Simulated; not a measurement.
Molecule: Sc$_{2}$Cl$_{6}$, charge 0, multiplicity 1. 
Structure (B3LYP-D3(BJ)/def2-TZVP minimum search):
```xyz
8

Sc     1.7801    -0.0260    -0.0071
Sc    -1.7801     0.0260     0.0071
Cl     0.0252     1.7256    -0.0042
Cl     2.9781    -0.0387     1.9201
Cl     2.9627    -0.0479    -1.9437
Cl    -0.0252    -1.7256     0.0042
Cl    -2.9627     0.0479     1.9437
Cl    -2.9781     0.0387    -1.9201
```

Wanted: vertical ionisation energy (to the doublet state of charge +1; each state is the SCF solution reached for its spin; for the doublet the Hartree-Fock reference is unstable and T1 is 0.020), in eV. Valence correlation only, unless marked. Open shells are spin-unrestricted. Spin-orbit coupling is left out. The frozen core is the preceding noble-gas configuration, with the filled d and f shells of earlier blocks. Non-relativistic.  The program attaches cautions to a run behind CCSD/def2-SVPD: other roots. The program attaches cautions to a run behind CCSD/def2-TZVPPD: other roots. The program attaches cautions to a run behind CCSD(T)/def2-SVPD: other roots. The program attaches cautions to a run behind CCSD(T)/def2-TZVPPD: other roots.

```csv
level,program,vertical ionisation energy (eV)
SVWN5/def2-TZVPD,unnamed code,10.34
r2SCAN/def2-TZVPD,unnamed code,10.48
PBE0/def2-TZVPD,unnamed code,10.91
wB97M-V/def2-TZVPD,unnamed code,11.75
RI-MP2/def2-TZVPPD,unnamed code,12.04
CCSD/def2-SVPD,unnamed code,11.76
CCSD/def2-TZVPPD,unnamed code,11.80
CCSD(T)/def2-SVPD,unnamed code,11.65
CCSD(T)/def2-TZVPPD,unnamed code,11.71
```
